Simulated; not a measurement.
SiHMe2(NHiPr) (C5H15NSi), relaxed as a singlet with RKS PBE-D4/def2-SVP, starting from the GFN2-xTB geometry. Force threshold 0.02 eV/Å.

Another isomer (singlet) lies 0.48 eV lower at PBE0-D4/def2-TZVP; other spin states weren't run for this one.

Start:

```xyz
22

C     0.441   -2.040    1.812
C    -1.938   -0.062    1.735
C     0.916    1.023   -1.003
C    -0.291    1.779   -1.565
C     1.357   -0.080   -1.960
N     0.658    0.475    0.316
Si   -0.473   -0.765    0.736
H    -1.001   -1.416   -0.471
H     0.892   -1.574    2.684
H     1.234   -2.533    1.260
H    -0.239   -2.807    2.168
H    -2.507    0.664    1.161
H    -1.595    0.434    2.639
H    -2.623   -0.847    2.039
H     0.786    1.179    1.027
H     1.750    1.732   -0.898
H    -1.121    1.092   -1.703
H    -0.045    2.236   -2.521
H    -0.602    2.561   -0.875
H     0.533   -0.754   -2.169
H     1.702    0.353   -2.896
H     2.167   -0.651   -1.515
```

Problem. Estimate the energy that the relaxation releases and the steps that it takes.

Solution. 0.18 eV, in 7 steps; 7.5 s on 4 threads of Intel Xeon 6975P-C on a shared host. The force fell under the threshold at step 6, but the optimiser went on. No frequencies were taken in this run, so the end may be a saddle point.

Problem. Does the start keep its bonding?

Solution. By distances, no bond broke or formed. The bond that changes most is Si7–H8, from 1.47 to 1.51 Å (atoms count from 1).

Problem. Predict the relaxed structure.

Solution. 
Cartesian coordinates in Å:
```
C 0.3940 -2.0815 1.8278
C -1.9308 -0.0600 1.7793
C 0.9066 1.0324 -1.0191
C -0.3016 1.7859 -1.6035
C 1.3974 -0.0645 -1.9722
N 0.6560 0.4977 0.3253
Si -0.4770 -0.7638 0.7892
H -0.9940 -1.3910 -0.4806
H 0.8169 -1.6379 2.7537
H 1.2313 -2.5352 1.2602
H -0.3029 -2.8911 2.1293
H -2.5060 0.6710 1.1756
H -1.5721 0.4629 2.6913
H -2.6258 -0.8603 2.1083
H 0.8623 1.1840 1.0555
H 1.7386 1.7658 -0.9155
H -1.1550 1.0916 -1.7575
H -0.0640 2.2536 -2.5821
H -0.6373 2.5861 -0.9128
H 0.6117 -0.8305 -2.1365
H 1.6634 0.3582 -2.9623
H 2.2883 -0.5734 -1.5537
```
Bond lengths: 2 × C–Si 1.89 Å; 2 × C–C 1.53 to 1.54 Å; 1 × C–N 1.47 Å; 1 × N–Si 1.76 Å; 13 × C–H 1.11 Å; 1 × H–Si 1.51 Å; 1 × H–N 1.02 Å.
